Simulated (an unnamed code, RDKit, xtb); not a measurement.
Species: hydroxysilane, sum formula H4SiO (charge 0, singlet). SMILES: O[SiH3]

Atoms: Si1, O2, H3, H4, H5, H6. Bonds: Si1-O2, Si1-H3, Si1-H4, Si1-H5, O2-H6.

Optimised bond lengths (Å) and angles (degrees) at several levels: GFN-FF with xtb; MMFF94 with RDKit; UFF with RDKit; GFN1-xTB with xtb; PBE/def2-TZVP with the unnamed code; r2SCAN/def2-TZVP with the unnamed code; MP2/def2-TZVP with the unnamed code.

```
coordinate  GFN-FF  MMFF94    UFF  GFN1-xTB  PBE/def2-TZVP  r2SCAN/def2-TZVP  MP2/def2-TZVP
----------  ------  ------  -----  --------  -------------  ----------------  -------------
Si1-O2       1.674   1.657  1.716     1.601          1.667        (withheld)          1.654
Si1-H3       1.468   1.481  1.471     1.448          1.499        (withheld)          1.480
Si1-H4       1.467   1.481  1.470     1.448          1.490        (withheld)          1.472
O2-H6        0.978   0.969  0.990     0.947          0.969        (withheld)          0.962
O2-Si1-H3    109.9   108.3  109.5     108.3          111.9        (withheld)          111.7
O2-Si1-H4    108.8   109.8  109.4     108.3          105.4        (withheld)          105.7
H3-Si1-H4    109.2   110.7  109.4     110.6          109.9        (withheld)          110.0
H3-Si1-H5    109.8   109.1  109.5     110.6          107.8             107.8          107.9
Si1-O2-H6    118.5   115.5  104.6     180.0          116.5        (withheld)          117.3
```

Question: Complete the blanks.

Answer: 
- Si1-O2, r2SCAN/def2-TZVP: 1.650
- Si1-H3, r2SCAN/def2-TZVP: 1.488
- Si1-H4, r2SCAN/def2-TZVP: 1.479
- O2-H6, r2SCAN/def2-TZVP: 0.960
- O2-Si1-H3, r2SCAN/def2-TZVP: 111.8
- O2-Si1-H4, r2SCAN/def2-TZVP: 105.8
- H3-Si1-H4, r2SCAN/def2-TZVP: 109.8
- Si1-O2-H6, r2SCAN/def2-TZVP: 117.6
